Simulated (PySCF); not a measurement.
Simulated characterisation data

Computational details: spin–spin couplings from B3LYP/pcJ-1 (spin–dipole term left out of most H,H and C,H couplings), geometry from GFN2-xTB, σ from GIAO-PBE0/pcSseg-1, in PySCF (single conformer, non-relativistic Hamiltonian, equivalent nuclei averaged, in vacuum).

δ = σ(ref) − σ, references computed at the same level: 1H (σref 31.72) and 13C (σref 186.93) against TMS. Multiplet labels drop J under 1 Hz and among equivalent protons, and merge close values. Unscaled 3J(H,H) run several per cent high. Splittings of carbon signals by F and P are missing where no couplings were computed. Where no couplings were computed, multiplicities follow the n + 1 count of equivalent neighbours, and m marks all less simple cases (inequivalent or close neighbours, rings, F or P nearby). One-bond C–F couplings are unscaled and too large by tens of Hz. Shifts are as computed. Against solution values, carbons near 30 ppm lie about +3 ppm off and those near 130 ppm about +5 ppm. Of 1211 compounds with measured shifts, 218 miss one by over three times the rms of a fit or turn the order of signals round; such compounds aren't used in these exercises.

**1.** SMILES O=C(F)c1ccccc1C(=O)F, C8H4F2O2. 1H NMR (600 MHz, computed): δ 8.34 (m, 2H), 8.06 (m, 2H). 13C{1H} NMR (computed): δ 166.9, 139.4, 139.2, 134.8.

**2.** `N1=NC=C(F)C=C1`, C4H3FN2. 1H NMR (600 MHz, computed): δ 9.64 (d, J = 3.1 Hz, 1H), 9.57 (dd, J = 8.8, 6.4 Hz, 1H), 7.21 (ddd, J = 9.8, 6.4, 3.1 Hz, 1H). 13C{1H} NMR (computed): δ 172.1 (d, J = 353.2 Hz), 155.8 (d, J = 3.4 Hz), 147.1 (d, J = 3.0 Hz), 117.1 (d, J = 4.6 Hz).

**3.** SMILES C[C@@H]1C[C@@]1(C)C(=O)F, C6H9FO. 1H NMR (600 MHz, computed): δ 1.74 (m, 1H), 1.60 (m, 1H), 1.37 (s, 3H), 1.26 (d, 3H), 0.45 (m, 1H). 13C{1H} NMR (computed): δ 174.8, 27.4, 25.8, 23.2, 16.5, 16.2.

Wall-clock times: B3LYP/pcJ-1 indirect spin-spin coupling (10 atoms), 33 s; PBE0/pcSseg-1 NMR shielding (3 runs, 10 to 17 atoms), 13 s to 1.9 min each. They ran on one thread of Arm Neoverse V2 (where recorded). Each time covers all that its run computed. Some hosts were shared, so the times are rough.
